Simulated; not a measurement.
Abstraction of Cl: SiCl4 + Si(CH3)Cl2 → SiCl3 + Si(CH3)Cl3

Gas-phase species: SiCl4 (silicon tetrachloride) `Cl[Si](Cl)(Cl)Cl`, singlet; Si(CH3)Cl2, doublet; SiCl3 `Cl[Si](Cl)Cl`, doublet; Si(CH3)Cl3 (methyltrichlorosilane), singlet. A radical takes Cl: the energy is the difference in strength between two Si–Cl bonds in different surroundings.

Shapes, held fixed at every level: PBE0-D4/def2-TZVP. Programs: an electronic-structure code. The zero-point and thermal change to 298 K, harmonic and unscaled (PBE0-D4/def2-TZVP), is +0.5 kJ/mol.

| level | kind | ΔH(298 K) (kJ/mol) | less CCSD(T)/CBS estimate | core time (sum over the molecules) |
| --- | --- | --- | --- | --- |
| MP2/def2-SVP | perturbation theory | -9.9 | +1.5 | – |
| PBE-D4/def2-TZVPP | GGA | -13.3 | -1.9 | 24 s |
| BHLYP-D4/def2-TZVPP | global hybrid | -12.5 | -1.1 | 38 s |
| PBE0-D4/def2-TZVPP | global hybrid | -12.2 | -0.8 | 37 s |
| wB97X-V/def2-TZVPP | range-separated hybrid | -11.9 | -0.5 | 81 s |
| B2PLYP/def2-TZVPP | double hybrid | -13.4 | -2.0 | 48 s |
| CCSD(T)/CBS estimate | coupled cluster or CI | -11.4 | 0.0 | – |

The highest level, CCSD(T)/CBS estimate, gives ΔH(298 K) = -11.4 kJ/mol; the levels span -13.4 to -9.9. The column of differences is taken from that level and isn't an error. No measured value is set beside it here. Open shells run unrestricted. The CBS estimate extrapolates MP2 from def2-TZVPP and def2-QZVPP and adds CCSD(T) − MP2 in the triple-zeta set, cores frozen. Core time is wall time times threads, on shared x86 and Arm servers, and rough.

Time and hardware: 36 timed runs behind this (inputs of 4 to 8 atoms) took 1.4 to 97 s of wall time each (median 4.4 s), on 2 to 4 threads of Intel Xeon 6975P-C (where recorded). Among them: PBE-D4/def2-TZVPP single point (4 runs), 1.4 to 2.6 s each; PBE0-D4/def2-TZVP vibrational analysis (4 runs), 54 to 97 s each. The times give a sense of scale, and aren't a controlled comparison. Some hosts were shared, so the times are rough. The program was a development build.
